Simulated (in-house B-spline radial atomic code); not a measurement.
# Response and correlation of the californium ion Cf⁷⁰⁺

Closed shell [Ar] 3d10. Computed with an all-electron radial atomic-structure program (B-spline basis): Dirac-Hartree-Fock, relativistic RPA (time-dependent Dirac-Hartree-Fock) for the response and second-order many-body perturbation theory for correlation, no-pair Dirac-Coulomb Hamiltonian, finite nucleus.

| multipole (bohr³, bohr⁵, bohr⁷) | uncoupled | coupled RPA |
| --- | --- | --- |
| dipole | 0.00052086 | 0.0005129 |
| quadrupole | 1.3591e-05 | 1.3851e-05 |
| octupole | 5.2191e-07 | ? |

(1) What is the coupled octupole polarisability?

(2) Which subshells carry the dipole polarisability?

(3) What does the dipole shielding factor come to?

Dipole polarisability at imaginary frequency:

```csv
u (Eh),α(iu) (bohr³)
0,0.0005129
12,0.0005105
29.9,0.0004982
59.8,0.0004594
89.7,0.0004076
120,0.0003527
179,0.0002597
239,0.0001914
299,0.0001446
419,8.912e-05
598,5.049e-05
897,2.518e-05
1200,1.496e-05
1790,7.155e-06
2990,2.701e-06
5980,7.022e-07
```

(4) What dispersion coefficients follow for two such ions (the dispersion part alone)?

Lowest J = 1 odd-parity excitations:

```tsv
energy (eV)	oscillator strength	leading channel	weight
3512	0.212	3d3/2 → p1/2	1.0
3718.8	0.283	3d5/2 → p3/2	0.992
3922.1	0.385	3p3/2 → s1/2	0.979
3976.5	0.056	3d3/2 → p3/2	0.986
4267.5	0.00399	3d5/2 → f5/2	0.958
4341.1	3.59	3d5/2 → f7/2	0.928
4567.3	4.39	3d3/2 → f5/2	0.971
4777.5	0.114	3p3/2 → d3/2	0.995
```

Second-order correlation energy by the highest angular momentum of the excited pair (hartree): s -0.03999, p -0.2523, d -0.4991, f -0.5649, g -0.1875, h -0.08146, i -0.03678, k -0.0186.

(5) What is the second-order correlation energy at the partial-wave limit?

## Answers

(1) 5.3424e-07 atomic units, +2 % against the uncoupled value.

(2) 3d5/2 48.0 %, 3d3/2 29.3 %, 3p3/2 17.2 %.

(3) The dipole shielding factor is 0.286, against the exact N/Z = 28/98 = 0.286 of the non-relativistic theorem.

(4) C6 = (3/π)∫α(iu)²du = 3.615e-05 hartree·bohr⁶ and C8 = 5.1e-06 hartree·bohr⁸.

(5) The listed waves sum to -1.6806 hartree; extrapolating the increments as (l + 1/2)⁻⁴ gives -1.7186 hartree, -1.67 eV per electron.

The run behind this needed 3.3 s of wall time on one thread (processor not recorded).
